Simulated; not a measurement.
The gradient vanishes at this geometry of H9NSi3 (point group C3v).

```xyz
13

Si    -1.3894     1.0366    -0.1440
Si    -0.2064    -1.6808     0.3970
Si     1.5967     0.6478    -0.2373
N      0.0047     0.0177     0.0783
H     -2.4880     0.5474     0.7275
H     -1.0286     2.4321     0.2141
H     -1.8750     1.0292    -1.5517
H     -0.3488    -2.4762    -0.8538
H      0.9810    -2.1844     1.1334
H     -1.4358    -1.8699     1.2085
H      1.6276     2.0863     0.1309
H      1.9771     0.5274    -1.6720
H      2.5849    -0.1130     0.5692
```
Charge 0, spin multiplicity 1.

### Question
A frequency calculation with PBE0/def2-TZVP, restricted follows. What does it show?

### Answer
First-order saddle, 109i cm⁻¹. Modes (cm⁻¹): 109i, 21, 21, 173, 206, 207 (the lowest ones). The imaginary mode moves all nine hydrogens about equally: the three SiH3 groups twist together about their Si–N bonds. Stepping along it and relaxing lowers the energy by 0.042 eV: the bonds are kept (that point against this one: another conformation, H–Si–N–Si torsions 0/60° against 34°), and the point group is then C3h (minimum).
